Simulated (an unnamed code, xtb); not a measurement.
# Relative energy of two isomers of C4H2ClNO

Structure I is `N#C/C(C=O)=C\Cl`, a singlet and structure II is `N#CC(=C=O)CCl`, a singlet. Both are isolated molecules in the gas phase, relaxed with PBE0-D3(BJ)/def2-SVP; the shapes shown needn't be the lowest conformers.

I (Å):

```
atom    x (Å)    y (Å)    z (Å)
   C  -2.2676  -1.0160  -0.5016
   C  -1.5866  -0.0906   0.3427
   C  -1.0862   1.1897  -0.2492
   C  -1.3656  -0.3056   1.6578
  Cl  -1.8514  -1.6838   2.5057
   N  -2.8140  -1.7327  -1.2310
   O  -0.5028   2.0247   0.3883
   H  -1.2973   1.3123  -1.3376
   H  -0.8341   0.4566   2.2357
```

II (Å):

```xyz
9

C    -2.0998    1.2482   -1.8004
C    -1.0185    1.6776   -0.9853
C    -0.8368    2.9896   -0.8100
C    -0.1609    0.6982   -0.2371
Cl   -0.9849    0.0136    1.1978
N    -2.9694    0.8697   -2.4695
O    -0.6431    4.1144   -0.6603
H     0.0951   -0.1431   -0.8935
H     0.7676    1.1704    0.1076
```

Quicker runs give these differences E(II) − E(I): GFN2-xTB −32.23 kJ/mol; HF/STO-3G −32.75 kJ/mol (at GFN2-xTB geometries); r2SCAN-D4/def2-SVP +3.85 kJ/mol (at GFN2-xTB geometries).

Question: Which of the two would you expect CCSD(T)/def2-SVP + ΔMP2/def2-TZVPP electronic energies to favour?

Answer: Too close to call at this level: CCSD(T)/def2-SVP + ΔMP2/def2-TZVPP gives E(II) − E(I) = +4.54 kJ/mol.

How the difference moves with the method:

```json
{"level": "GFN2-xTB", "geometry": "GFN2-xTB", "E(II) − E(I) (kJ/mol)": "−32.23", "departure from the last row (kJ/mol)": "−36.77", "job, with rough time for the two": "optimisation"}
{"level": "HF/STO-3G", "geometry": "GFN2-xTB", "E(II) − E(I) (kJ/mol)": "−32.75", "departure from the last row (kJ/mol)": "−37.29", "job, with rough time for the two": "single point, 0.52 s"}
{"level": "r2SCAN-D4/def2-SVP", "geometry": "GFN2-xTB", "E(II) − E(I) (kJ/mol)": "+3.85", "departure from the last row (kJ/mol)": "−0.69", "job, with rough time for the two": "single point, 3.3 s"}
{"level": "PBE0-D3(BJ)/def2-SVP", "geometry": "PBE0-D3(BJ)/def2-SVP", "E(II) − E(I) (kJ/mol)": "+0.18", "departure from the last row (kJ/mol)": "−4.36", "job, with rough time for the two": "optimisation, 47 s"}
{"level": "HF/def2-SVP", "geometry": "PBE0-D3(BJ)/def2-SVP", "E(II) − E(I) (kJ/mol)": "+3.29", "departure from the last row (kJ/mol)": "−1.25", "job, with rough time for the two": "part of the CCSD(T) run"}
{"level": "MP2/def2-SVP", "geometry": "PBE0-D3(BJ)/def2-SVP", "E(II) − E(I) (kJ/mol)": "−3.50", "departure from the last row (kJ/mol)": "−8.04", "job, with rough time for the two": "part of the CCSD(T) run"}
{"level": "CCSD(T)/def2-SVP", "geometry": "PBE0-D3(BJ)/def2-SVP", "E(II) − E(I) (kJ/mol)": "+7.44", "departure from the last row (kJ/mol)": "+2.90", "job, with rough time for the two": "single point"}
{"level": "CCSD(T)/def2-SVP + ΔMP2/def2-TZVPP", "geometry": "PBE0-D3(BJ)/def2-SVP", "E(II) − E(I) (kJ/mol)": "+4.54", "departure from the last row (kJ/mol)": "", "job, with rough time for the two": "single point, 44 s"}
```

As drawn, both hold the same kinds of bond in the same numbers.

GFN2-xTB, HF/STO-3G, MP2/def2-SVP put the two in the other order. PBE0-D3(BJ)/def2-SVP finds them nearly level. The largest departure from CCSD(T)/def2-SVP + ΔMP2/def2-TZVPP is that of HF/STO-3G, 37.29 kJ/mol. The last row adds to CCSD(T) the change of the MP2 difference between the two basis sets, here −2.90 kJ/mol.

With thermal terms from frequencies at re-optimised GFN2-xTB minima (ideal gas, soft modes damped towards free rotors, one conformer each, 298.15 K, 1 atm): the zero-point term adds +3.03 kJ/mol; ΔH is +7.87 and ΔG +6.63 kJ/mol.

The correlated steps freeze 11 core orbitals. Codes used: unnamed code, xtb 6.7.1; the last row on 2 threads of Intel(R) Xeon(R) Processor @ 2.70GHz on a shared host.
